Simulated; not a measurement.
Program: an electronic-structure code.

input.yaml

```yaml
crystal:
  periodic: [false, false, false]
  atoms:
    - { symbol: Ga, position_ang: [0.11229, -0.462607, 0.076645] }
    - { symbol: H, position_ang: [0.395399, -1.209548, 1.407029] }
    - { symbol: O, position_ang: [1.354159, 0.00483, -1.102033] }
    - { symbol: H, position_ang: [2.259833, -0.217844, -0.861803] }
    - { symbol: O, position_ang: [-1.504919, -0.026056, -0.509992] }
    - { symbol: H, position_ang: [-2.236503, -0.268309, 0.067632] }
    - { symbol: P, position_ang: [0.310198, 2.942991, 1.165163] }
    - { symbol: H, position_ang: [0.555834, 1.931696, 2.142595] }
    - { symbol: H, position_ang: [1.163815, 2.34586, 0.194764] }
    - { symbol: H, position_ang: [0.26229, -0.362607, 0.076645] }
basis:
  gaussian: { orbitals: def2-SVP }
hamiltonian:
  xc: cam_b3lyp
  dispersion: d4
neb:
  order_check: false
  images: 5
  f_tol: 0.03
  max_iterations: 8
  optimiser: lbfgs
  climbing: immediate
  final_atoms:
    - { symbol: Ga, position_ang: [0.00243402, 1.09726947, -0.09698944] }
    - { symbol: H, position_ang: [0.42073325, -1.46418875, 1.99331159] }
    - { symbol: O, position_ang: [1.16107534, -0.25454042, 0.04612754] }
    - { symbol: H, position_ang: [0.9715569, -1.06150655, -0.44551309] }
    - { symbol: O, position_ang: [-1.47287281, 0.8820881, -1.06678957] }
    - { symbol: H, position_ang: [-1.61090426, 0.02769752, -1.49043764] }
    - { symbol: P, position_ang: [0.36184987, 3.03374055, 1.06835442] }
    - { symbol: H, position_ang: [1.72962805, 3.09949168, 0.67560244] }
    - { symbol: H, position_ang: [-0.10030541, 3.84504216, -0.00746191] }
    - { symbol: H, position_ang: [0.09340405, -1.86299276, 2.55809865] }
  initial_path: idpp
```

Launched with:

```bash
$ dft run input.yaml --threads 4 --pin off --max-ram 5120MiB --backend cpu --events-out ev --progress --plain --runs-dir out
```

What happens when this is run, and what is wrong with the input?

The last atom was typed 0.18 Å from the first. The program accepted the input, but its numbers aren't properties of this system. The run ended unconverged.

```
WARN: NEB end point (image 0): max|allowed force component| = 7.389e3 eV/Å (the criterion of neb.relax_end_points is 1.000e-2). That is over neb.f_tol: it is no minimum, so the barrier can be far off. Relax it first
NEB end point (image 6): max|allowed force component| = 1.835e-2 eV/Å (the criterion of neb.relax_end_points is 1.000e-2)
NEB iter   1: max|band force component| = 4.472e1 eV/Å  barrier→ = -827.4495 eV  barrier← = 21.4765 eV  CI = image 1  Δτ_max = 0.2000 Å  (198 SCF iters)
NEB iter   2: max|band force component| = 1.219e1 eV/Å  barrier→ = -837.0236 eV  barrier← = 11.9025 eV  CI = image 1  Δτ_max = 0.0769 Å  (152 SCF iters)
NEB iter   3: max|band force component| = 1.958e1 eV/Å  barrier→ = -836.3525 eV  barrier← = 12.5735 eV  CI = image 1  Δτ_max = 0.2000 Å  (146 SCF iters)
NEB iter   4: max|band force component| = 9.762e1 eV/Å  barrier→ = -821.6492 eV  barrier← = 27.2768 eV  CI = image 1  Δτ_max = 0.2000 Å  (156 SCF iters)
NEB iter   5: max|band force component| = 3.773e2 eV/Å  barrier→ = -769.6011 eV  barrier← = 79.3249 eV  CI = image 1  Δτ_max = 0.2000 Å  (143 SCF iters)
NEB iter   6: max|band force component| = 2.245e3 eV/Å  barrier→ = -509.8174 eV  barrier← = 339.1086 eV  CI = image 1  Δτ_max = 0.1316 Å  (135 SCF iters)
NEB iter   7: max|band force component| = 1.143e3 eV/Å  barrier→ = -675.6849 eV  barrier← = 173.2411 eV  CI = image 1  Δτ_max = 0.0844 Å  (124 SCF iters)
NEB iter   8: max|band force component| = 5.282e3 eV/Å  barrier→ = -306.7240 eV  barrier← = 542.2021 eV  CI = image 1  Δτ_max = 0.2000 Å  (124 SCF iters)
Error: NEB band did not converge after 8 iterations: max|band force component| = 5.28e3 eV/Å (threshold 3.0e-2); raise `neb.max_iterations` in a new run, which can start from the last band evaluated (`neb.initial_path`, with `crystal.atoms` and `neb.final_atoms` set to its first and last images), …
```

The CAM-B3LYP-D4/def2-SVP path search behind this (10 atoms in its input) lasted 62 s of wall time on 4 threads of Arm Neoverse V2, with a peak memory of 0.31 GiB. The host was shared, so the time is rough. The program was a development build.
